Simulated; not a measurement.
Reactions of C2H8BGa (`C[BH][GaH][CH3]`).

Calculated with an electronic-structure code (gas phase, PBE0-D4/def2-TZVP geometries, no zero-point term in ΔE). CBS: MP2 limit from def2 TZ/QZ plus the TZ coupled-cluster correction, frozen cores. This one scheme is used for every species. DFT in def2-TZVPP. Triplets are unrestricted, without spin–orbit coupling. For Ga, Ge, Se outer-core shells are correlated without core-valence functions, which leaves a few kJ/mol of doubt a bond. Scalar relativity is left out up to krypton. Each species was taken in one conformer, which may not be the lowest. Close contacts that the SMILES don't draw, and that count in the energies: O···Ga 2.46 Å in `[CH3][GaH][BH]CO`.

```
                                                                     reaction  r2SCAN-D4 (kJ/mol)  PBE-D4 (kJ/mol)  ωB97M-V (kJ/mol)  B2PLYP (kJ/mol)
            `C[BH][GaH][CH3]` + `O[SiH](O)F` → `CBO[SiH](O)F` + `[CH3][GaH2]`                -156             -146              -162             -162
                    `C[BH][GaH][CH3]` → `[BH2][GaH][CH3]` + `[CH2]` (triplet)                 464              493               486              473
`C[BH][GaH][CH3]` + `[SH][GeH2][Cl]` → `[CH3][GeH]([SH])[Cl]` + `C[BH][GaH2]`                 -13              -11               -14              -11
      `C[BH][GaH][CH3]` + `O[SiH2][SiH3]` → `CBO[SiH2][SiH3]` + `[CH3][GaH2]`                -159             -149              -165             -162
                              `C[BH][GaH][CH3]` + H₂S → `CBS` + `[CH3][GaH2]`                -120             -115              -119             -119
                         `C[BH][GaH][CH3]` + CH₃OH → `[CH3][GaH][BH]CO` + CH₄                 -27              -23               -27              -21
                  `C[BH][GaH][CH3]` + `[ZnH2]` → `C[BH][ZnH]` + `[CH3][GaH2]`                  14               14                10               10
                        `C[BH][GaH][CH3]` → `C[BH][GaH2]` + `[CH2]` (triplet)                 444              472               468              458
           `C[BH][GaH][CH3]` + ethylmethylamine → `CC[N](C)[GaH][CH3]` + `BC`                 -68              -61               -69              -72
            `C[BH][GaH][CH3]` + `[SiH3][SeH]` → `C[Se][SiH3]` + `C[BH][GaH2]`                  38               35                37               38
```

(1) Give the CCSD(T)/CBS values in the same order. (Estimate.)

Largest T1 diagnostic: 0.016, for `[ZnH2]`.

Answers

(1) Computed: -153, 481, -11, -156, -112, -24, 13, 470, -75, 41 kJ/mol.

Wall times of runs on species here (3 to 18 atoms): PBE-D4/def2-TZVPP single point (23 runs), 0.2 to 8.1 s each on 2 to 4 threads, plus one NVIDIA H100 GPU for 2 of the runs; r2SCAN-D4/def2-TZVPP single point (23 runs), 0.45 to 11 s each on 2 to 4 threads, plus one NVIDIA H100 GPU for 2 of the runs; CCSD(T)/def2-TZVPP single point (21 runs), 0.3 s to 18 min each on 2 to 4 threads, plus one NVIDIA H100 GPU for 7 of the runs; PBE0-D4/def2-TZVP vibrational analysis (19 runs), 1.7 s to 4.1 min each on 2 to 4 threads, plus one NVIDIA H100 GPU for one of the runs. They ran on various AMD EPYC and Arm Neoverse processors (where recorded). Some hosts and some GPUs were shared with other jobs. The program was a development build.
